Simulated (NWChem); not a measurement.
System: CH₇AlS; SMILES of its parts S.[AlH2][CH3]

Input file for NWChem:

```
start job
memory heap 200 mb stack 900 mb global 1100 mb
geometry units angstroms noautosym nocenter noautoz
  Al    -0.780887    -0.806465    -0.000738
  H     -1.598252    -0.650707     1.380129
  H     -1.582848    -0.640148    -1.389434
  C      0.928112    -1.813291     0.005543
  H      1.549280    -1.618421    -0.895022
  H      0.726634    -2.907276     0.014462
  H      1.550546    -1.604670     0.902195
  S      0.119934     1.626148     0.012445
  H      1.051754     1.475783     0.997496
  H      1.058447     1.483446    -0.967474
end
basis spherical
  Al library 6-31g*
  H library 6-31g*
  C library 6-31g*
  S library 6-31g*
end
dft
  xc hfexch
  iterations 150
  mulliken
end
task dft energy
esp
  recalculate
  probe 0.07
  range 0.3
  factor 1.0
  spacing 0.02
end
task esp
```

Output (shortened):

```
             Northwest Computational Chemistry Package (NWChem) 7.3.0
             --------------------------------------------------------

                             Geometry "geometry" -> ""
                             -------------------------

 Output coordinates in angstroms (scale by  1.889725989 to convert to a.u.)

  No.       Tag          Charge          X              Y              Z
 ---- ---------------- ---------- -------------- -------------- --------------
    1 Al                  13.0000    -0.78088700    -0.80646500    -0.00073800
    2 H                    1.0000    -1.59825200    -0.65070700     1.38012900
    3 H                    1.0000    -1.58284800    -0.64014800    -1.38943400
    4 C                    6.0000     0.92811200    -1.81329100     0.00554300
    5 H                    1.0000     1.54928000    -1.61842100    -0.89502200
    6 H                    1.0000     0.72663400    -2.90727600     0.01446200
    7 H                    1.0000     1.55054600    -1.60467000     0.90219500
    8 S                   16.0000     0.11993400     1.62614800     0.01244500
    9 H                    1.0000     1.05175400     1.47578300     0.99749600
   10 H                    1.0000     1.05844700     1.48344600    -0.96747400

 Effective nuclear repulsion energy (a.u.)     138.8821253240

  xc_inp: hfexch multiplicative factor not found.

                                 NWChem DFT Module
                                 -----------------

 Summary of "ao basis" -> "ao basis" (spherical)
 ------------------------------------------------------------------------------
       Tag                 Description            Shells   Functions and Types
 ---------------- ------------------------------  ------  ---------------------
 Al                          6-31g*                  8       18   4s3p1d
 H                           6-31g*                  2        2   2s
 C                           6-31g*                  6       14   3s2p1d
 S                           6-31g*                  8       18   4s3p1d

            General Information
            -------------------
          SCF calculation type: DFT
          Wavefunction type:  closed shell.
          No. of atoms     :    10
          No. of electrons :    42
           Alpha electrons :    21
            Beta electrons :    21
          Charge           :     0
          Spin multiplicity:     1
          Use of symmetry is: off; symmetry adaption is: off
          Maximum number of iterations: 150
          AO basis - number of functions:    64
                     number of shells:    36
          Convergence on energy requested:  1.00D-06
          Convergence on density requested:  1.00D-05
          Convergence on gradient requested:  5.00D-04

              XC Information
              --------------
                     Hartree-Fock (Exact) Exchange  1.000

      Superposition of Atomic Density Guess
      -------------------------------------

 Sum of atomic energies:        -680.46221358

      Non-variational initial energy
      ------------------------------

 Total energy =    -681.435897
 1-e energy   =   -1216.126044
 2-e energy   =     395.808021
 HOMO         =      -0.331363
 LUMO         =       0.046956

     ---------------------------------------------
      Total Density - Mulliken Population Analysis
     ---------------------------------------------

    Atom       Charge   Shell Charges
 -----------   ------   -------------------------------------------------------
    1 Al  13    12.47   2.00  2.00  5.97  0.87  1.00  0.25  0.25  0.13
    2 H    1     1.20   0.48  0.71
    3 H    1     1.20   0.48  0.71
    4 C    6     7.13   2.00  0.73  2.13  0.75  1.51  0.02
    5 H    1     0.75   0.45  0.30
    6 H    1     0.75   0.45  0.30
    7 H    1     0.75   0.45  0.30
    8 S   16    16.33   2.00  2.00  5.98  1.30  3.01  0.56  1.46  0.04
    9 H    1     0.71   0.39  0.33
   10 H    1     0.71   0.39  0.33

[...]

                     NWChem Electrostatic Potential Fit Module
                     -----------------------------------------

 Atom parameters

 Number of atoms is                                   10
 Number of basis functions is                         64

 Grid parameters

 Maximum number of grid points is                  44480
 Number of grid points is                          44479
 Grid range                                     0.300000 nm
 Grid spacing                                   0.020000 nm
 Probe radius                                   0.070000 nm
 Atom radius factor                             1.000000

 Atomic radii

    1    0.100000
    6    0.147000
   13    0.195000
   16    0.174000
 FASTESP  F
  using M.O. file = ./job.movecs

    Atom              Coordinates                           Charge

                                                  ESP

    1 Al   -0.078089   -0.080647   -0.000074    0.762271
    2 H    -0.159825   -0.065071    0.138013   -0.322895
    3 H    -0.158285   -0.064015   -0.138943   -0.322718
    4 C     0.092811   -0.181329    0.000554   -0.484750
    5 H     0.154928   -0.161842   -0.089502    0.052711
    6 H     0.072663   -0.290728    0.001446    0.080038
    7 H     0.155055   -0.160467    0.090220    0.052413
    8 S     0.011993    0.162615    0.001245   -0.188029
    9 H     0.105175    0.147578    0.099750    0.185676
   10 H     0.105845    0.148345   -0.096747    0.185283
                                            ------------
                                                0.000000

 Dipole moment                                  1.462864

 Quadrupole moment Qxx                         -3.484323
                   Qyy                          8.542902
                   Qzz                         -5.058579

 RMS deviation kJ/mol                           0.078520

 RRMS %                                        28.323301
```

Level: Hartree-Fock/6-31G* (spherical d). Structure relaxed at the PBE-D3(BJ)/def2-SVP level.
